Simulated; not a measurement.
Values are calculated unless marked as measured or tabulated.
Species: Ts0.25+. Configuration: [Rn] 5f14 6d10 7s2 7p(up 2.5, down 2.25) (fractional occupations, a model configuration).

Code: a radial shooting solver on a logarithmic mesh with Libxc functionals. Model: scalar-relativistic Kohn-Sham, PBEsol, spin-polarised, spherical densities, finite nucleus; Fermi nuclear charge, rms radius 6.13 fm (estimated from 0.836 A^(1/3) + 0.57 fm).

Energy parts (hartree):
| part | energy |
|---|---|
| total | -52876.9029 |
| kinetic | 73064.6273 |
| electron-nucleus | -143666.1419 |
| Hartree | 18456.5593 |
| exchange-correlation | -731.9475 |

Orbitals (lengths in bohr, moments of r in powers of bohr; r(max) is where P^2 peaks; r(90%) holds 90 % of the orbital's charge):
| orbital | occ. | eigenvalue (hartree) | <1/r> | r(max) | <r^4> | r(90%) |
|---|---|---|---|---|---|---|
| 1s up | 1 | -7982.316 | 211.6 | 0.004620 | 4.636e-08 | 0.0173 |
| 1s down | 1 | -7982.316 | 211.6 | 0.004620 | 4.636e-08 | 0.0173 |
| 2s up | 1 | -1663.325 | 49.89 | 0.03128 | 5.451e-06 | 0.0601 |
| 2s down | 1 | -1663.325 | 49.89 | 0.03128 | 5.451e-06 | 0.0601 |
| 2p up | 3 | -1206.116 | 33.37 | 0.02997 | 7.368e-06 | 0.0647 |
| 2p down | 3 | -1206.116 | 33.37 | 0.02997 | 7.368e-06 | 0.0647 |
| 3s up | 1 | -451.1284 | 17.50 | 0.09152 | 0.0001968 | 0.147 |
| 3s down | 1 | -451.1284 | 17.50 | 0.09152 | 0.0001968 | 0.147 |
| 3p up | 3 | -329.9541 | 13.09 | 0.1018 | 0.0003176 | 0.166 |
| 3p down | 3 | -329.9540 | 13.09 | 0.1018 | 0.0003176 | 0.166 |
| 3d up | 5 | -263.2592 | 11.66 | 0.08482 | 0.0002612 | 0.159 |
| 3d down | 5 | -263.2592 | 11.66 | 0.08482 | 0.0002612 | 0.159 |
| 4s up | 1 | -132.2547 | 7.609 | 0.2034 | 0.003649 | 0.303 |
| 4s down | 1 | -132.2546 | 7.609 | 0.2034 | 0.003649 | 0.303 |
| 4p up | 3 | -93.13407 | 5.984 | 0.2319 | 0.006339 | 0.348 |
| 4p down | 3 | -93.13398 | 5.984 | 0.2319 | 0.006339 | 0.348 |
| 4d up | 5 | -67.82527 | 5.321 | 0.2352 | 0.007748 | 0.367 |
| 4d down | 5 | -67.82518 | 5.321 | 0.2352 | 0.007748 | 0.367 |
| 4f up | 7 | -45.22815 | 4.944 | 0.1973 | 0.006838 | 0.358 |
| 4f down | 7 | -45.22807 | 4.944 | 0.1973 | 0.006838 | 0.358 |
| 5s up | 1 | -36.26863 | 3.624 | 0.4030 | 0.05083 | 0.582 |
| 5s down | 1 | -36.26848 | 3.624 | 0.4030 | 0.05083 | 0.582 |
| 5p up | 3 | -23.07692 | 2.892 | 0.4683 | 0.09758 | 0.685 |
| 5p down | 3 | -23.07678 | 2.892 | 0.4683 | 0.09758 | 0.685 |
| 5d up | 5 | -13.68691 | 2.478 | 0.5137 | 0.1622 | 0.781 |
| 5d down | 5 | -13.68673 | 2.478 | 0.5137 | 0.1622 | 0.781 |
| 6s up | 1 | -7.65037 | 1.695 | 0.7830 | 0.7783 | 1.15 |
| 6s down | 1 | -7.65000 | 1.695 | 0.7830 | 0.7783 | 1.15 |
| 5f up | 7 | -5.22225 | 2.067 | 0.5555 | 0.3247 | 0.931 |
| 5f down | 7 | -5.22202 | 2.067 | 0.5555 | 0.3247 | 0.931 |
| 6p up | 3 | -3.86264 | 1.298 | 0.9537 | 1.940 | 1.45 |
| 6p down | 3 | -3.86229 | 1.298 | 0.9537 | 1.940 | 1.45 |
| 6d up | 5 | -1.21914 | 0.9620 | 1.180 | 6.623 | 1.97 |
| 6d down | 5 | -1.21805 | 0.9626 | 1.179 | 6.597 | 1.97 |
| 7s up | 1 | -0.97719 | 0.6943 | 1.673 | 22.23 | 2.67 |
| 7s down | 1 | -0.97383 | 0.6952 | 1.672 | 22.15 | 2.66 |
| 7p up | 2.5 | -0.29382 | 0.4499 | 2.357 | 126.0 | 4.12 |
| 7p down | 2.25 | -0.28876 | 0.4497 | 2.356 | 127.4 | 4.13 |

The highest occupied level is 7p down at -7.858 eV. The electron density at the nucleus is 6.507e+07 e/bohr^3 (large components only). The spin density at the nucleus is -16.59 e/bohr^3 (1s -0.64, 2s 0.29, 3s 0.17, 4s 0.03, 5s 0.11, 6s 0.04, 7s -16.59). Summed over all electrons, <r^2> = 93.21 bohr^2, which gives a Langevin (diamagnetic) susceptibility term of -73.8 x 10^-6 cm^3/mol. Spin moment in Bohr magnetons: 0.25.

Timing: the run behind this needed 0.47 s of wall time on one thread (processor not recorded).
